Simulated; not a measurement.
A set of 12 reactions (redistribution), with CCSD(T)/CBS values in kJ/mol:

```csv
reaction,ΔE
`CC(C)[NH][AlH][Cl]` + `O=C=NB(F)Cl` → `O=C=[N][AlH][Cl]` + `CC(C)NB(F)Cl`,-78.5
`C[S][Al]([F])[F]` + `[CH3][Ge][NH2]` → `C[S][Al]([NH2])[F]` + `[CH3][Ge][F]`,55.3
`CCB(O)OC` + `[NH2][Ga]([F])[SH]` → `COB(N)O` + `C[CH2][Ga]([F])[SH]`,-45.8
`C#[C][GeH2][CH2]Cl` + `FC[SiH](F)F` → `[F][GeH2][CH2]Cl` + `C#C[SiH](F)CF`,76.1
`[SiH3][AlH][SnH3]` + `[CH3][AlH][O]C[SiH3]` → `[SiH3]C[O][AlH][SiH3]` + `[CH3][AlH][SnH3]`,4.0
`O=[CH][SnH3]` + `[SiH3][GeH2][GaH2]` → `[GaH2][SnH3]` + `O=[CH][GeH2][SiH3]`,-15.9
`[CH3][AlH][SiH2][AlH2]` + `C=[C]([GeH3])[SeH]` → `C=[C]([AlH2])[GeH3]` + `[CH3][AlH][SiH2][SeH]`,-89.3
`[SiH3][GeH2][SiH2][SiH2][GeH3]` + `N[CH2][GeH2][SiH3]` → `NC[SiH2][GeH3]` + `[SiH3][GeH2][SiH2][GeH2][SiH3]`,-21.5
`CC[SiH]([SiH3])Cl` + `N#C[SiH](C#N)C#N` → `CC[SiH2][SiH3]` + `N#C[Si](Cl)(C#N)C#N`,18.6
`BO[SiH2]C#C` + `[NH2][GaH2]` → `BO[SiH2]N` + `C#[C][GaH2]`,-13.4
`C=C[SiH](F)S[SiH2]Cl` + `B[SiH](F)OC` → `B[SiH](F)C=C` + `CO[SiH](F)S[SiH2]Cl`,1.7
`O[SiH2]N[SiH2]Cl` + `CBOC` → `CO[SiH2]N[SiH2]O` + `CBCl`,53.4
```

Calculated with an electronic-structure code (gas phase, PBE0-D4/def2-TZVP geometries, no zero-point term in ΔE). CCSD(T)/CBS adds triple-zeta CCSD(T) − MP2 to the extrapolated MP2 energy (def2 sets, frozen cores). Functionals use def2-TZVPP. B3LYP here is the variant with VWN-RPA as its local correlation; programs differ in this. Elements past krypton have def2 core potentials. For Ga, Ge, Se, Sn outer-core shells are correlated without core-valence functions, which leaves a few kJ/mol of doubt a bond. Scalar relativity is left out up to krypton. Each species was taken in one conformer, which may not be the lowest.

(1) Give the mean, mean absolute and largest difference (level minus CCSD(T)/CBS, kJ/mol) for: PBE-D4, r2SCAN-D4, PBE0-D4, B3LYP-D4, ωB97X-V, ωB97M-V, B2PLYP, PBE, PBE0, B3LYP, CCSD/def2-TZVPP, CCSD(T)/def2-TZVPP, HF/def2-QZVPP, MP2/CBS(def2). (An estimate is asked.)

The largest T1 diagnostic in the set is 0.016, for `O=[CH][SnH3]` (customary mark 0.02).

CCSD(T)/CBS is a level of theory with its own doubt, and the functionals carry their triple-zeta basis error, so these figures describe this set and don't rank the functionals.

## Answers

(1) The calculation gave: 
```csv
level,mean,mean absolute,largest
PBE-D4,0.7,6.0,19.9
r2SCAN-D4,-0.7,3.2,8.9
PBE0-D4,-0.5,3.3,10.6
B3LYP-D4,-1.5,2.7,-8.9
ωB97X-V,-1.5,2.5,-11.2
ωB97M-V,-2.4,2.6,-10.0
B2PLYP,-0.7,1.9,-5.2
PBE,0.8,6.5,19.3
PBE0,-0.3,4.1,10.1
B3LYP,-1.3,3.9,-10.1
CCSD/def2-TZVPP,0.1,1.8,-4.4
CCSD(T)/def2-TZVPP,0.8,2.2,6.0
HF/def2-QZVPP,-4.2,7.1,-19.8
MP2/CBS(def2),-0.3,1.8,-6.9
```

Wall-clock times of runs on species here (6 to 17 atoms): PBE-D4/def2-TZVPP single point (48 runs), 0.4 to 23 s each on 2 to 4 threads, plus one NVIDIA H100 GPU for 9 of the runs; wB97X-V/def2-TZVPP single point (48 runs), 1 to 28 s each on 2 to 4 threads, plus one NVIDIA H100 GPU for 9 of the runs; MP2/def2-QZVPP single point (45 runs), 4.2 to 42 s each on 2 to 4 threads, plus one NVIDIA H100 GPU for 10 of the runs; PBE0-D4/def2-TZVP vibrational analysis (25 runs), 11 s to 4.4 min each on 2 to 4 threads, plus one NVIDIA H100 GPU for one of the runs. They ran on various AMD EPYC, Arm Neoverse and Intel Xeon processors (where recorded). Some hosts and some GPUs were shared with other jobs. The program was a development build.
